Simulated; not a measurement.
A set of 12 reactions (silylene loss), with CCSD(T)/CBS values in kJ/mol:

```csv
reaction,ΔE
`CO[SiH](N)[SiH3]` → `CO[SiH2]N` + `[SiH2]`,228.1
`[AlH2][NH][SiH3]` → `[NH2][AlH2]` + `[SiH2]`,288.1
`[SiH3][AlH][Cl]` → `[AlH2][Cl]` + `[SiH2]`,243.3
`[SiH3]S[CH2][GeH3]` → `S[CH2][GeH3]` + `[SiH2]`,292.1
`[SiH3][O][Zn][O][SiH3]` → `[OH][Zn][O][SiH3]` + `[SiH2]`,342.4
`C[O][Zn][O][SiH3]` → `C[O][Zn][OH]` + `[SiH2]`,343.1
`[SiH3][BH][AlH][SiH3]` → `[BH2][AlH][SiH3]` + `[SiH2]`,232.2
`N[SiH]([AlH2])[SiH3]` → `N[SiH2][AlH2]` + `[SiH2]`,235.4
`C[S][Al]([OH])[SiH3]` → `C[S][AlH][OH]` + `[SiH2]`,245.8
`[CH3][GeH]([CH3])[SiH3]` → `[CH3][GeH2][CH3]` + `[SiH2]`,251.4
`F[SiH2]N[SiH3]` → `N[SiH2]F` + `[SiH2]`,288.2
`CC(C)[Si](Cl)(Cl)Cl` → `CC(C)Cl` + `Cl[Si]Cl`,298.4
```

Gas-phase electronic energies from the program, PBE0-D4/def2-TZVP geometries. CCSD(T)/CBS is the MP2 limit (def2-TZVPP, def2-QZVPP) plus CCSD(T) − MP2 in def2-TZVPP, frozen cores. This one scheme is used for every species. Functionals use def2-TZVPP. B3LYP here is the variant with VWN-RPA as its local correlation; programs differ in this. For Ge outer-core shells are correlated without core-valence functions, which leaves a few kJ/mol of doubt a bond. Scalar relativity is left out up to krypton. One conformer a species, not always the lowest.

(1) Give the mean, mean absolute and largest difference (level minus CCSD(T)/CBS, kJ/mol) for: PBE-D4, PBE0-D4, B3LYP-D4, ωB97X-V, B2PLYP, PBE, PBE0, SCS-MP2/def2-TZVPP, CCSD/def2-TZVPP, CCSD(T)/def2-TZVPP, HF/def2-QZVPP, HF/CBS(def2), MP2/CBS(def2), CCSD/CBS(def2). (Best estimate.)

The largest T1 diagnostic in the set is 0.017, for `C[O][Zn][OH]` (customary mark 0.02).

CCSD(T)/CBS is a level of theory with its own doubt, and the functionals carry their triple-zeta basis error, so these figures describe this set and don't rank the functionals.

Results:

(1) The program gave:
```csv
level,mean,mean absolute,largest
PBE-D4,3.5,12.9,18.2
PBE0-D4,12.8,12.8,21.7
B3LYP-D4,-5.0,5.0,-15.2
ωB97X-V,9.3,9.3,12.4
B2PLYP,-6.8,6.8,-20.2
PBE,-5.3,12.9,-35.2
PBE0,5.0,8.5,15.8
SCS-MP2/def2-TZVPP,-0.2,5.2,8.7
CCSD/def2-TZVPP,-10.5,10.5,-14.7
CCSD(T)/def2-TZVPP,-6.2,6.2,-9.3
HF/def2-QZVPP,-18.3,21.4,-31.8
HF/CBS(def2),-18.3,21.5,-31.8
MP2/CBS(def2),18.1,18.1,25.2
CCSD/CBS(def2),-4.3,4.3,-6.7
```

Wall times of runs on species here (3 to 14 atoms): PBE-D4/def2-TZVPP single point (26 runs), 0.3 to 14 s each on 2 to 4 threads, plus one NVIDIA H100 GPU for 5 of the runs; wB97X-V/def2-TZVPP single point (26 runs), 0.7 to 16 s each on 2 to 4 threads, plus one NVIDIA H100 GPU for 5 of the runs; MP2/def2-QZVPP single point (15 runs), 5.5 to 37 s each on 2 to 4 threads, plus one NVIDIA H100 GPU for 3 of the runs; PBE0-D4/def2-TZVP vibrational analysis (20 runs), 0.9 s to 4.2 min each on 2 to 4 threads, plus one NVIDIA H100 GPU for 4 of the runs. They ran on various AMD EPYC and Arm Neoverse processors (where recorded). Some hosts and some GPUs were shared, so the times are rough. The program was a development build.
